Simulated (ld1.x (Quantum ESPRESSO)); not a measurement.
**Pseudopotential generation for neptunium (Np): TM semilocal, PBE, non-relativistic.**

Input for ld1.x (Quantum ESPRESSO) 7.5:

```
&input
   title='Np', zed=93., rel=0, dft='PBE', iswitch=3,
   config='[Rn] 5f4 6d1 7s1 7p1',
   nld=4, rlderiv=4.40, eminld=-3.0, emaxld=5.0, deld=0.02
 /
 &inputp
   pseudotype=1, tm=.true., lloc=2,
   nlcc=.false.,
   file_pseudopw='Np.pp', file_wfcaegen='ae.wfc', file_wfcncgen='nc.wfc'
 /
4
7S  1  0   1.00   0.00  3.25  3.25  0.0
7P  2  1   1.00   0.00  4.05  4.05  0.0
5F  4  3   4.00   0.00  1.55  1.55  0.0
6D  3  2   1.00   0.00  3.65  3.65  0.0
 &test
   configts(1)='5f4 6d1 7s1 7p1'
 /
```

Command:

```bash
ld1.x < Np.in > Np.out
```

Resulting log (shortened: banner, matrices, multipoles, cross overlaps and the repeated all-electron block are left out):

```
Program LD1 v.7.5
     --------------------------- All-electron run ----------------------------

     Np

     atomic number is 93.00
     dft =PBE   lsd =0 sic =0 latt =0  beta=0.20 tr2=1.0E-14
     Exchange-correlation= PBE
                           (   1   4   3   4   0   0   0)
     mesh =1293 r(mesh) = 101.23054 a.u. xmin = -7.00 dx = 0.01250
     1 Ry =  13.60569312 eV

     n l     nl                  e(Ry)          e(Ha)          e(eV)
     1 0     1S 1( 2.00)     -7551.1759     -3775.5880   -102738.9825
     2 0     2S 1( 2.00)     -1312.4263      -656.2131    -17856.4689
     2 1     2P 1( 6.00)     -1270.2178      -635.1089    -17282.1935
     3 0     3S 1( 2.00)      -331.8536      -165.9268     -4515.0976
     3 1     3P 1( 6.00)      -311.1692      -155.5846     -4233.6727
     4 0     4S 1( 2.00)       -84.1745       -42.0872     -1145.2518
     4 1     4P 1( 6.00)       -74.5958       -37.2979     -1014.9279
     3 2     3D 1(10.00)      -272.5311      -136.2655     -3707.9741
     5 0     5S 1( 2.00)       -18.4509        -9.2255      -251.0375
     5 1     5P 1( 6.00)       -14.7244        -7.3622      -200.3358
     4 2     4D 1(10.00)       -56.7321       -28.3661      -771.8797
     6 0     6S 1( 2.00)        -2.7839        -1.3920       -37.8773
     5 2     5D 1(10.00)        -8.2066        -4.1033      -111.6559
     4 3     4F 1(14.00)       -31.9661       -15.9831      -434.9214
     6 1     6P 1( 6.00)        -1.7478        -0.8739       -23.7795
     5 3     5F 1( 4.00)        -0.8890        -0.4445       -12.0954
     6 2     6D 1( 1.00)        -0.3332        -0.1666        -4.5333
     7 0     7S 1( 1.00)        -0.2926        -0.1463        -3.9804
     7 1     7P 1( 1.00)        -0.1373        -0.0687        -1.8684

     final scf error:  2.9E-15 reached in  34 iterations

     Etot =  -52670.980011 Ry,  -26335.490005 Ha, -716625.190514 eV

     Ekin =   52660.439417 Ry,   26330.219709 Ha,  716481.778436 eV
     Encl = -124930.310087 Ry,  -62465.155043 Ha,-1699763.460802 eV
     Eh   =   20484.534112 Ry,   10242.267056 Ha,  278706.284898 eV
     Exc  =    -885.643454 Ry,    -442.821727 Ha,  -12049.793046 eV

     normalization and overlap integrals

     s(1S/1S) =  1.000000  <r> =   0.0163  <r2> =    0.0004  r(max) =   0.0108
     s(2S/2S) =  1.000000  <r> =   0.0680  <r2> =    0.0054  r(max) =   0.0581
     s(2P/2P) =  1.000000  <r> =   0.0574  <r2> =    0.0040  r(max) =   0.0453
     s(3S/3S) =  1.000000  <r> =   0.1692  <r2> =    0.0326  r(max) =   0.1580
     s(3P/3P) =  1.000000  <r> =   0.1604  <r2> =    0.0297  r(max) =   0.1484
     s(4S/4S) =  1.000000  <r> =   0.3605  <r2> =    0.1461  r(max) =   0.3430
     s(4P/4P) =  1.000000  <r> =   0.3597  <r2> =    0.1465  r(max) =   0.3387
     s(3D/3D) =  1.000000  <r> =   0.1389  <r2> =    0.0225  r(max) =   0.1156
     s(5S/5S) =  1.000000  <r> =   0.7427  <r2> =    0.6153  r(max) =   0.7081
     s(5P/5P) =  1.000000  <r> =   0.7737  <r2> =    0.6708  r(max) =   0.7261
     s(4D/4D) =  1.000000  <r> =   0.3556  <r2> =    0.1451  r(max) =   0.3262
     s(6S/6S) =  1.000000  <r> =   1.6579  <r2> =    3.0665  r(max) =   1.5180
     s(5D/5D) =  1.000000  <r> =   0.8589  <r2> =    0.8362  r(max) =   0.7826
     s(4F/4F) =  1.000000  <r> =   0.3417  <r2> =    0.1361  r(max) =   0.2773
     s(6P/6P) =  1.000000  <r> =   1.8631  <r2> =    3.8999  r(max) =   1.6568
     s(5F/5F) =  1.000000  <r> =   1.2484  <r2> =    1.8843  r(max) =   0.9559
     s(6D/6D) =  1.000000  <r> =   2.8620  <r2> =    9.6757  r(max) =   2.2087
     s(7S/7S) =  1.000000  <r> =   4.5823  <r2> =   23.6340  r(max) =   3.9745
     s(7P/7P) =  1.000000  <r> =   5.8663  <r2> =   39.0154  r(max) =   4.9774

     ------------------------ End of All-electron run ------------------------

     --------------------- Generating NC pseudopotential ---------------------

      Generating local pot.: lloc=2, matching radius rcloc =   3.6500

      Wfc   7S  rcut= 3.214  Using Troullier-Martins method

      Wfc   7P  rcut= 4.024  Using Troullier-Martins method

      Wfc   5F  rcut= 1.556  Using Troullier-Martins method

     ------------------- End of pseudopotential generation -------------------

     Computing logarithmic derivative in   4.42013
     Computing logarithmic derivative in   4.42013
     Computing the partial wave expansion
     R is outside the sphere for l=    0 j= 0.00
     R is outside the sphere for l=    1 j= 0.00
       no projector for channel:   2
     R is outside the sphere for l=    3 j= 0.00

     ---------------------- Testing the pseudopotential ----------------------

     Np

     atomic number is 93.00   valence charge is  7.00
     dft =PBE   lsd =0 sic =0 latt =0  beta=0.20 tr2=1.0E-14
     mesh =1293 r(mesh) = 101.23054 xmin = -7.00 dx = 0.01250

     n l     nl             e AE (Ry)        e PS (Ry)    De AE-PS (Ry)
     4 3     5F   1( 4.00)       -0.88900       -0.88900       -0.00000
     3 2     6D   1( 1.00)       -0.33319       -0.33319       -0.00000
     1 0     7S   1( 1.00)       -0.29255       -0.29255       -0.00000
     2 1     7P   1( 1.00)       -0.13732       -0.13733        0.00000

     eps = 1.4E-15  iter = 15

     Etot =  -52670.980011 Ry,  -26335.490005 Ha, -716625.190514 eV
     Etotps =   -22.989103 Ry,     -11.494552 Ha,    -312.782682 eV

     Ekin =      57.347502 Ry,      28.673751 Ha,     780.252508 eV
     Encl =     -53.585195 Ry,     -26.792597 Ha,    -729.063713 eV
     Ehrt =      20.051030 Ry,      10.025515 Ha,     272.808157 eV
     Ecxc =      -4.776180 Ry,      -2.388090 Ha,     -64.983243 eV
     Epseu=     -42.026260 Ry,     -21.013130 Ha,    -571.796391 eV

     ---------------------- End of pseudopotential test ----------------------
```

Generation and configuration tests took about 2.4 s on one core of a shared server CPU.
